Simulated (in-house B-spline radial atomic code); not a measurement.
**Ionising Md with different functionals**

Computed with an all-electron radial atomic-structure program (B-spline basis): scalar-relativistic (spin-free X2C) Hamiltonian, Fermi nucleus of rms radius 5.89206 fm, spin-polarised at highest spin, spherical fractional occupations for the functionals, the average over the highest-spin determinants for Hartree-Fock. The ionisation energy is the difference of two self-consistent energies, [Rn] 5f13 7s2 → [Rn] 5f13 7s1, without Breit or QED terms; ε is the level of the shell that loses the electron (its least bound occupied spin orbital). There is no spin-orbit coupling in this Hamiltonian.

Hybrids are left out here: with spherical fractional occupations of an open shell their exact exchange keeps a self-interaction that integer-occupation calculations don't have.

```json
{"method": "Hartree-Fock", "rung": "Hartree-Fock", "ΔSCF (eV)": "5.33", "-ε(7s) (eV)": "5.55"}
{"method": "LDA VWN5", "rung": "LDA", "ΔSCF (eV)": "6.82", "-ε(7s) (eV)": "4.24"}
{"method": "LDA PW92", "rung": "LDA", "ΔSCF (eV)": "6.83", "-ε(7s) (eV)": "4.25"}
{"method": "LDA exchange-only", "rung": "LDA", "ΔSCF (eV)": "5.74", "-ε(7s) (eV)": "3.38"}
{"method": "PBE", "rung": "GGA", "ΔSCF (eV)": "6.55", "-ε(7s) (eV)": "4.04"}
{"method": "PBEsol", "rung": "GGA", "ΔSCF (eV)": "6.53", "-ε(7s) (eV)": "4.07"}
{"method": "BLYP", "rung": "GGA", "ΔSCF (eV)": "6.62", "-ε(7s) (eV)": "3.97"}
{"method": "RPBE", "rung": "GGA", "ΔSCF (eV)": "6.47", "-ε(7s) (eV)": "3.95"}
{"method": "PW91", "rung": "GGA", "ΔSCF (eV)": "6.59", "-ε(7s) (eV)": "4.08"}
{"method": "BP86", "rung": "GGA", "ΔSCF (eV)": "6.71", "-ε(7s) (eV)": "4.21"}
{"method": "AM05", "rung": "GGA", "ΔSCF (eV)": "6.47", "-ε(7s) (eV)": "4.00"}
{"method": "OLYP", "rung": "GGA", "ΔSCF (eV)": "6.31", "-ε(7s) (eV)": "3.68"}
{"method": "TPSS", "rung": "meta-GGA", "ΔSCF (eV)": "6.34", "-ε(7s) (eV)": "3.96"}
{"method": "SCAN", "rung": "meta-GGA", "ΔSCF (eV)": "6.45", "-ε(7s) (eV)": "4.21"}
{"method": "r2SCAN", "rung": "meta-GGA", "ΔSCF (eV)": "6.31", "-ε(7s) (eV)": "4.13"}
{"method": "M06-L", "rung": "meta-GGA", "ΔSCF (eV)": "6.56", "-ε(7s) (eV)": "4.13"}
{"method": "revTPSS", "rung": "meta-GGA", "ΔSCF (eV)": "6.36", "-ε(7s) (eV)": "4.01"}
```

Task: How do they compare with the NIST value?

Result: NIST lists 6.58 eV ± 0.07 (semi-empirical, ground level to ground level). Errors run from -1.25 to +0.25 eV; PW91 is closest (+0.01 eV), though others lie within the uncertainty of it, and part of that can be cancellation, since the calculations leave out spin-orbit coupling, Breit-QED terms, multiplet and fine-structure energies. Hartree-Fock also lacks correlation.

Cost: 17 timed runs behind this needed 0.54 to 5.3 s of wall time each (median 0.6 s), on one thread (processor not recorded).
